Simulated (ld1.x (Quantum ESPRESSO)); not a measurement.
LDA (PZ) TM dataset for Os (Z = 76), scalar-relativistic all-electron reference.

- Element: osmium (Os)
- Generator: ld1.x (Quantum ESPRESSO) 7.5
- Type: norm-conserving Troullier–Martins (Kleinman–Bylander form)
- Functional: LDA (PZ)
- Relativity: scalar-relativistic
- Frozen core: [Kr] 4d10 4f14
- Valence charge: 16
- Reference configuration: 5s2 5p6 5d6 6s1.75 6p0 (charge +0.25)
- Partial waves: 5s (bound): rc 1.15 bohr; 5p (bound): rc 1.50 bohr; 5d (bound): rc 1.80 bohr
- Local potential: the d channel
- Core correction: Bessel-smoothed model core inside 0.90 bohr

Occupied shells without a wave of their own: 6s. They enter only through the test configuration that unscreens the potential, and ld1.x also counts them in the model core charge.

**Question.** Is a potential produced?

**Answer.** No. ld1.x (Quantum ESPRESSO) 7.5 stopped with "run_pseudo: Errors in PS-KS equation": the pseudo-atom solver did not find the valence states with the expected number of nodes, which is the usual sign of a ghost state. Before that it printed "Warning: n=2, l=0 expected 1 nodes, found 2".

Time and hardware: the run behind this lasted 1.1 s of wall time on one thread (processor not recorded).
